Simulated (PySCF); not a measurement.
The PySCF input:
```python
from pyscf import gto, scf, dft

mol = gto.Mole()
mol.atom = '''
    Si   -0.951218    0.023098    0.543714
    Cl   -1.905670   -1.564987   -0.220691
    Cl   -1.725854    1.722969   -0.180474
    I     1.434596   -0.056688   -0.052475
    H    -0.980606   -0.004598    1.988995
'''
mol.basis = 'def2-svpd'
mol.ecp = {'I': 'def2-svpd'}
mol.charge = 0
mol.spin = 0
mol.verbose = 4
mol.max_memory = 1800
mol.build()

mf = dft.RKS(mol)
mf.xc = 'b3lyp'
mf = mf.density_fit(auxbasis='def2-universal-jkfit')
mf.kernel()
```

**Question.** What does this run give for the Mulliken (on the basis functions themselves) charges in atom order, nuclear repulsion energy, number of basis functions, dipole moment, HOMO energy?

**Answer.** 
Mulliken (on the basis functions themselves) charges in atom order: Si1 0.66, Cl2 -0.41, Cl3 -0.41, I4 -0.09, H5 0.24
nuclear repulsion energy: 386.2661 Eh
number of basis functions: 121
dipole moment: 0.78 D
HOMO energy: -7.72 eV
